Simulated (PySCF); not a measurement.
Al2(mu-F)2(OH)4 (Al2F2H4O4), SMILES [Al]([OH])([F])[OH].[Al]([F])([OH])[OH] (of the two monomers; the molecule is their bridged dimer), neutral, multiplicity 1. Atoms are numbered in the order given.

```xyz
12

Al    -0.0035    -1.4045     0.0000
Al     0.0035     1.4045     0.0000
F      0.0000     0.0000     1.1733
O      1.5349    -2.1109     0.0000
H      1.7076    -3.0551     0.0000
O     -1.4392    -2.2957     0.0000
H     -2.3448    -1.9784     0.0000
F      0.0000     0.0000    -1.1733
O      1.4392     2.2957     0.0000
H      2.3448     1.9784     0.0000
O     -1.5349     2.1109     0.0000
H     -1.7076     3.0551     0.0000
```

The structure is a stationary point at B3LYP-D3(BJ)/def2-SVP. The isomer is the one that the SMILES or the coordinates give; other isomers of the formula were not compared. The values are those of a single conformer.

The numbers are results of TDA-PBE/def2-SVPD in PySCF, not measurements.

Vertical excitations. The molecule is in vacuum. State labels are in the subgroup C2h.

Task: List the lowest excited states. (An estimate is asked for; the answer gives what the named calculation found.)

Result: 
```
state  symmetry  energy (eV)  λ (nm)      f         main pairs
-----  --------  -----------  ------  -----  -----------------
S1           Bg         5.91     210  0.000    HOMO→LUMO 100 %
S2           Au         5.97     208  0.000  HOMO−1→LUMO 100 %
S3           Bg         6.26     198  0.000   HOMO−2→LUMO 99 %
S4           Au         6.46     192  0.070   HOMO−3→LUMO 98 %
S5           Bu         6.54     190  0.055   HOMO−4→LUMO 97 %
S6           Ag         6.63     187  0.000   HOMO−5→LUMO 98 %
T1           Bg         5.79     214      0     HOMO→LUMO 99 %
T2           Au         5.84     212      0   HOMO−1→LUMO 99 %
```
Triplets are in the Tamm–Dancoff approximation.
